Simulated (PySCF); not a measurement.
# $^{29}$Si chemical shifts

A single conformation, relativity neglected, one averaged value for each set of equivalent atoms, gas phase. GFN2-xTB geometry; NMR shieldings at PBE0/pcSseg-1/GIAO; PySCF 2.14.

Shieldings were converted by a linear fit to measured shifts: $^{29}$Si (scatter 8.9 ppm rms, 25.8 ppm with the 6 outliers that the fit left out vs TMS, solution or neat liquid). Occasional misses reach two or three times the rms, and more in compound classes unlike the fitted ones.

Task: Give the $^{29}$Si shifts of `C/C(C=O)=N\N[SiH2]O[SiH3]`, `O=C[C@]1(F)[SiH2][Si@H](F)[SiH2]1`, `C=C1C=C([SiH](Cl)Cl)C1=C`.

Result: 
```tsv
compound	environment	δ (ppm)
[CH3:1]/[C:2]([CH:3]=[O:4])=[N:5]\[NH:6][SiH2:7][O:8][SiH3:9]	Si7: silicon bonded to N, O, 2 H	-37.4
[CH3:1]/[C:2]([CH:3]=[O:4])=[N:5]\[NH:6][SiH2:7][O:8][SiH3:9]	Si9: silicon bonded to O, 3 H	-39.6
[O:1]=[CH:2][C@:3]1([F:4])[SiH2:5][Si@H:6]([F:7])[SiH2:8]1	Si6: silicon bonded to F, 2 Si, H, in a 4-membered ring	28.6
[O:1]=[CH:2][C@:3]1([F:4])[SiH2:5][Si@H:6]([F:7])[SiH2:8]1	Si5/8: silicon bonded to C, Si, 2 H, in a 4-membered ring (×2)	-27.1
C=C1C=C([SiH](Cl)Cl)C1=C	silicon bonded to C, 2 Cl, H	-13.1
```

Task: Order these by $^{29}$Si shift, lowest first.
A. ClC(Cl)C#CC1=CC[SiH2]1
B. C[Si@@H]1C[C@H]1C#N
C. C#C[Si@@H](N)C=C
D. [SiH3]/N=C/C1=CC1
E. C=C1C=C([SiH](Cl)Cl)C1=C

Result: B (-91.6 ppm, silicon bonded to 3 C, H, in a 3-membered ring), D (-55.4 ppm, silicon bonded to N, 3 H), C (-44.5 ppm, silicon bonded to 2 C, N, H), A (-33.9 ppm, silicon bonded to 2 C, 2 H, in a 4-membered ring), E (-13.0 ppm, silicon bonded to C, 2 Cl, H).

Timing: 8 timed runs behind this (PBE0/pcSseg-1 NMR shielding; inputs of 13 to 19 atoms) needed 14 s to 1.7 min of wall time each (median 35 s), on one thread of various Arm Neoverse and Intel Xeon processors. The hosts were shared with other jobs.
